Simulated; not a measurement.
Consider the ligand exchange at a Ga–C bond: `C[CH](O)[GaH2]` + `N#CO` → `N#C[O][GaH2]` + `CCO`.

Calculated with an electronic-structure code (gas phase, PBE0-D4/def2-TZVP geometries, no zero-point term in ΔE). CBS: MP2 limit from def2 TZ/QZ plus the TZ coupled-cluster correction, frozen cores. This one scheme is used for every species. For Ga outer-core shells are correlated without core-valence functions, which leaves a few kJ/mol of doubt a bond. Scalar relativity is left out up to krypton. Each species was taken in one conformer, which may not be the lowest. Close contacts that the SMILES don't draw, and that count in the energies: Ga···O 2.32 Å in `C[CH](O)[GaH2]`.

| species | SCS-MP2/def2-TZVPP energy (Eh) |
| --- | --- |
| `C[CH](O)[GaH2]` | -2078.76277 |
| `N#CO` | -168.35822 |
| `N#C[O][GaH2]` | -2092.42543 |
| `CCO` | -154.75003 |

(1) Work out ΔE.

(2) What do rigid-rotor, harmonic-oscillator terms from PBE0-D4/def2-TZVP frequencies (298.15 K, 1 bar) make of the CCSD(T)/CBS value? (An estimate is asked.)

Largest T1 diagnostic among the species: 0.015.

Answers

(1) ΔE = (-2092.42543) + (-154.75003) − (-2078.76277) − (-168.35822) = -0.05447 Eh = -143.0 kJ/mol. CCSD(T)/CBS gives -131.3 kJ/mol.

(2) The calculation gave: ΔZPE = +5.2 kJ/mol, ΔH = -127.2 kJ/mol, ΔS = 5 J/(mol·K), ΔG = -128.8 kJ/mol.

Leaving LDA and LC-ωPBE aside and taking each functional with its dispersion term where it has one, the values, not all of them listed here, spread over 26.2 kJ/mol, from BHLYP-D4 to PBE-D4. LDA lies +13.2 kJ/mol from PBE without D4. The D4 term adds +5.2 kJ/mol with B3LYP and +2.7 kJ/mol with PBE0; it sums over pairs of atoms, weighted by their polarisabilities, and B3LYP, whose exchange is more repulsive, gets the larger term.

B3LYP here is the variant with VWN-RPA as its local correlation; programs differ in this.

Wall-clock times of runs on species here (4 to 11 atoms): LC-wPBE/def2-TZVPP single point (3 runs), 1.2 to 4.1 s each on 2 threads; BHLYP-D4/def2-TZVPP single point (4 runs), 1.6 to 5 s each on 2 threads; CCSD(T)/def2-TZVPP single point (4 runs), 6.6 to 43 s each on 2 threads, plus one NVIDIA H100 GPU for one of the runs; PBE0-D4/def2-TZVP vibrational analysis (4 runs), 22 to 75 s each on 2 threads, plus one NVIDIA H100 GPU for one of the runs. They ran on AMD EPYC 7R13 or Arm Neoverse V2 (where recorded). Some hosts and some GPUs were shared, and the program was a development build.
